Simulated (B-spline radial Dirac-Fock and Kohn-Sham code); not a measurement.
Successive ionisation energies of actinium: Dirac-Fock against NIST

Method: Dirac-Fock ΔSCF + Breit + QED. Computed with a B-spline atomic structure program. Each value is the difference of the configuration-average energies of two neighbouring ions in their tabulated ground configurations. Correlation energy is missing from these numbers. NIST's values refer to the lowest levels; many for high charge states are themselves semi-empirical or theoretical. Where a p, d or f shell is open in either ion the computed value averages over both j values and all terms, while the table refers to the lowest levels; that difference holds spin-orbit splitting (largest in heavy or highly charged ions), term energies where several electrons share open shells, and correlation, and it can reach 10 % or more.

```csv
ion,configuration,computed (eV),NIST (eV),kind,NIST − computed (eV)
Ac⁶⁵⁺,[Ar] 3d6,7502.0,7430 ± 30,theoretical,-72.03
Ac⁶⁶⁺,[Ar] 3d5,7673.6,7600 ± 40,theoretical,-73.58
Ac⁶⁷⁺,[Ar] 3d4,7846.7,7950 ± 40,theoretical,+103.27
Ac⁶⁸⁺,[Ar] 3d3,8021.5,8120 ± 50,theoretical,+98.53
Ac⁶⁹⁺,[Ar] 3d2,8197.8,8310 ± 50,theoretical,+112.20
Ac⁷⁰⁺,[Ar] 3d1,8375.7,8480 ± 60,theoretical,+104.29
Ac⁷¹⁺,[Ne] 3s2 3p6,9260.4,8970 ± 60,theoretical,-290.43
Ac⁷²⁺,[Ne] 3s2 3p5,9420.0,9120 ± 70,theoretical,-299.95
Ac⁷³⁺,[Ne] 3s2 3p4,9580.5,9290 ± 90,theoretical,-290.48
Ac⁷⁴⁺,[Ne] 3s2 3p3,9742.0,9440 ± 90,theoretical,-302.02
Ac⁷⁵⁺,[Ne] 3s2 3p2,9904.6,10480 ± 100,theoretical,+575.44
Ac⁷⁶⁺,[Ne] 3s2 3p1,10068.1,10660 ± 110,theoretical,+591.89
Ac⁷⁷⁺,[Ne] 3s2,11026.9,11030 ± 120,theoretical,+3.15
Ac⁷⁸⁺,[Ne] 3s1,11198.0,11200 ± 120,theoretical,+2.04
Ac⁷⁹⁺,[He] 2s2 2p6,24587.2,23480 ± 140,theoretical,-1107.19
Ac⁸⁰⁺,[He] 2s2 2p5,25029.6,23890 ± 150,theoretical,-1139.63
Ac⁸¹⁺,[He] 2s2 2p4,25475.8,24340 ± 160,theoretical,-1135.76
Ac⁸²⁺,[He] 2s2 2p3,25925.6,24760 ± 170,theoretical,-1165.60
Ac⁸³⁺,[He] 2s2 2p2,26379.1,28610 ± 190,theoretical,+2230.85
Ac⁸⁴⁺,[He] 2s2 2p1,26836.4,29160 ± 200,theoretical,+2323.58
Ac⁸⁷⁺,1s2,119938.5,119945.7 ± 0.6,theoretical,+7.17
Ac⁸⁸⁺,1s1,122062.2,122063.1 ± 2.2,theoretical,+0.91
```
